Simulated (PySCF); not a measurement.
# Bond energies at HF/def2-TZVPP beside a composite method

PySCF, lowest determinants of a PBE0 search. The composite is CCSD(T) extrapolated to the basis-set limit from two correlation-consistent sets, with core-valence (CV) and scalar-relativistic (SR) terms as its label shows; it has no spin–orbit coupling and nothing beyond (T).

| species | state (unpaired electrons) | De HF (eV) | De composite (eV) | composite | dissociates to |
| --- | --- | --- | --- | --- | --- |
| ZnO | triplet (σ ↑, π ↑) | 0.41 | 1.24 | CCSD(T)/CBS(DT) | Zn + O |
| SnF | doublet (π ↑) | 3.04 | 5.00 | CCSD(T)/CBS(DT)+CV | Sn + F |
| AtI | singlet (closed shell) | 0.54 | 1.91 | CCSD(T)/CBS(TQ) | At + I |
| PbBr | doublet (π ↑) | 2.18 | 3.33 | CCSD(T)/CBS(DT) | Pb + Br |
| SeI | doublet (π ↑) | 0.69 | 2.21 | CCSD(T)/CBS(TQ) | Se + I |
| KBr | singlet (closed shell) | 3.00 | 3.94 | CCSD(T)/CBS(DT) | K + Br |
| AlI | singlet (closed shell) | 2.87 | 4.05 | CCSD(T)/CBS(TQ)+CV | Al + I |
| TlF | singlet (closed shell) | 3.16 | 5.24 | CCSD(T)/CBS(DT)+CV | Tl + F |

Task: Does HF bind more or less than the composite, by how much on average, and where is the difference largest?

Result: HF/def2-TZVPP binds less on average, method and basis taken together: the mean signed difference is -1.38 eV and the mean absolute one 1.38 eV; it is largest for TlF (-2.08 eV).

The molecules are drawn from runs that passed checks on state, spin purity and fit, so the hardest cases are missing and the errors look smaller than over all diatomics.

Correlated steps freeze the inner cores (5 to 19 orbitals); shallow outer-core shells are correlated. UHF and ROHF references stand side by side, which adds small steps between rows. Spin–orbit coupling is left out, which matters for elements this heavy, above all for dissociation energies. Where the molecule has an RHF reference, its open-shell atoms are computed with UHF. States were picked by a PBE0 search and need not be the measured ground states.
